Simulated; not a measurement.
Problem. Species: the seaborgium ion Sg+. Configuration: [Rn] 5f14 6d3 7s2. Calculated with a radial shooting solver on a logarithmic mesh with Libxc functionals: scalar-relativistic Kohn-Sham, PBE, spin-unpolarised, spherical densities, point nucleus. Some entries of the table are withheld. Estimate them.

orbital  occ.  eigenvalue (eV)  r(max) (bohr)
1s          2        -166544.1       0.006025
2s          2        -33020.94        0.03796
2p          6        -25607.12        0.03433
3s          2        -8708.146         0.1090
3p          6        -6715.789         0.1161
3d         10        -5387.839        0.09578
4s          2        -2409.096         0.2417
4p          6        -1764.190         0.2667
4d         10        -1258.102         0.2692
4f         14              (1)         0.2283
5s          2        -591.2974         0.4863
5p          6        -381.0989         0.5517
5d         10        -202.3830         0.6105
6s          2        -100.4526         0.9948
6p          6         -49.3491          1.217
5f         14              (2)         0.7033
7s          2         -14.2570          2.437
6d          3         -11.8069          1.702

Solution. 
(1) 4f eigenvalue (eV): -766.7254
(2) 5f eigenvalue (eV): -38.8638

Run time: the calculation behind this took 0.2 s of wall time on one thread (processor not recorded).
